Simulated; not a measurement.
input.yaml

```yaml
crystal:
  periodic: [false, false, false]
  atoms:
    - { symbol: Si, position_ang: [0.0, 0.0, 0.0] }
    - { symbol: O, position_ang: [1.0382, 0.0, 1.5673] }
    - { symbol: H, position_ang: [0.1287, -0.2814, 1.9044] }
    - { symbol: H, position_ang: [1.629, 0.0, 0.3193] }
    - { symbol: Si, position_ang: [-1.0456, 1.8115, -0.7393] }
    - { symbol: H, position_ang: [-2.4302, 1.478, -1.0607] }
    - { symbol: H, position_ang: [-1.0215, 2.8436, 0.2931] }
    - { symbol: H, position_ang: [-0.3743, 2.3069, -1.9374] }
    - { symbol: F, position_ang: [-0.7489, -1.2974, -0.5295] }
basis:
  gaussian: { orbitals: "6-31G*" }
hamiltonian:
  xc: { name: BHLYP }
relax:
  f_tol: 0.15
  max_steps: 25
  restrain:
    - { distance: [1, 3], at: 1.01, k: 30.0 }
    - { distance: [0, 1], at: 2.88, k: 30.0 }
    - { distance: [0, 3], at: 2.66, k: 30.0 }
```

Command:

```bash
$ dft run input.yaml --threads 1 --pin off --max-ram 2048MiB --backend cpu --events-out ev --progress --plain --runs-dir out
```

Hardware: 1 thread of Arm Neoverse V2, with other jobs on the host.

Task: Roughly how long does this run take, and how much memory?

Result: 68 s, with a peak of 0.15 GiB, for 22 ionic steps.
